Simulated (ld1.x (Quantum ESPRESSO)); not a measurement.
# Pseudopotential generation for bromine (Br): PAW, LDA (PZ), fully relativistic.

The input file (ld1.x (Quantum ESPRESSO) 7.5):

```
&input
   title='Br', zed=35., rel=2, dft='PZ', iswitch=3,
   config='[Ar] 3d10 4s2 4p5', rel_dist='average',
   nld=5, rlderiv=1.55, eminld=-7.0, emaxld=5.0, deld=0.02
 /
 &inputp
   pseudotype=3, lpaw=.true., tm=.true., lloc=-1, rcloc=0.70,
   nlcc=.true., new_core_ps=.true., rcore=0.75,
   which_augfun='PSQ', rmatch_augfun=0.60,
   file_pseudopw='Br.UPF', file_wfcaegen='ae.wfc', file_wfcncgen='nc.wfc', file_beta='beta', file_chi='chi', file_wfcusgen='us.wfc'
 /
6
4S  1  0   2.00   0.00  1.05  1.40  0.0
4S  1  0   0.00  -0.70  1.05  1.40  0.0
4P  2  1   5.00   0.00  1.20  1.25  0.0
4P  2  1   0.00   2.45  1.20  1.25  0.0
3D  3  2  10.00   0.00  0.65  0.90  0.0
3D  3  2   0.00  -4.20  0.65  0.90  0.0
 &test
   configts(1)='3d10 4s2 4p5'
 /
```

Command:

```bash
ld1.x < Br.in > Br.out
```

Resulting log (shortened: banner, matrices, multipoles, cross overlaps and the repeated all-electron block are left out):

```
[... start of the log left out ...]
      Core charge pseudized with two Bessel functions
      Integrated core pseudo-charge :  10.35

     Fully relativistic calculation: |psi|^2

     Wfc 4S LC norm =  0.99988507 SC norm =  0.00010690 missing  0.00000802
     Speed at rcutus      1.305 a.u.,  v/c =  0.009526,  (v/c)^2 =  0.00009074

     Wfc 4P LC norm =  0.99992353 SC norm =  0.00007593 missing  0.00000054
     Speed at rcutus      1.369 a.u.,  v/c =  0.009987,  (v/c)^2 =  0.00009974

     Wfc 4P LC norm =  0.99992691 SC norm =  0.00006016 missing  0.00001293
     Speed at rcutus      1.325 a.u.,  v/c =  0.009670,  (v/c)^2 =  0.00009351

     Wfc 3D LC norm =  0.99942628 SC norm =  0.00057366 missing  0.00000006
     Speed at rcutus      1.674 a.u.,  v/c =  0.012212,  (v/c)^2 =  0.00014914

     Wfc 3D LC norm =  0.99943212 SC norm =  0.00056724 missing  0.00000063
     Speed at rcutus      1.699 a.u.,  v/c =  0.012396,  (v/c)^2 =  0.00015367
      Wfc-us  4S rcutus= 1.411  Estimated cut-off energy=    22.29 Ry
      Wfc-us  4S rcutus= 1.411  Estimated cut-off energy=    23.44 Ry
      Wfc-us  4P rcutus= 1.246  Estimated cut-off energy=    45.25 Ry
      Wfc-us  4P rcutus= 1.246  Estimated cut-off energy=    44.98 Ry
      Wfc-us  4P rcutus= 1.246  Estimated cut-off energy=    49.04 Ry
      Wfc-us  4P rcutus= 1.246  Estimated cut-off energy=    48.63 Ry
      Wfc-us  3D rcutus= 0.900  Estimated cut-off energy=   145.53 Ry
      Wfc-us  3D rcutus= 0.900  Estimated cut-off energy=   145.44 Ry
      Wfc-us  3D rcutus= 0.900  Estimated cut-off energy=   152.52 Ry
      l=   2 integral=    0.000003620 r(ikk)     1.019846309

 %%%%%%%%%%%%%%%%%%%%%%%%%%%%%%%%%%%%%%%%%%%%%%%%%%%%%%%%%%%%%%%%%%%%%%%%%%%%%%
     Error in routine compute_chi (1):
     chi too large beyond r_c
 %%%%%%%%%%%%%%%%%%%%%%%%%%%%%%%%%%%%%%%%%%%%%%%%%%%%%%%%%%%%%%%%%%%%%%%%%%%%%%

     stopping ...
```

The run stopped because the function χ = (ε − T − V_loc)φ does not vanish beyond the cutoff radius.

The run took about 0.1 s on one core of a shared server CPU.
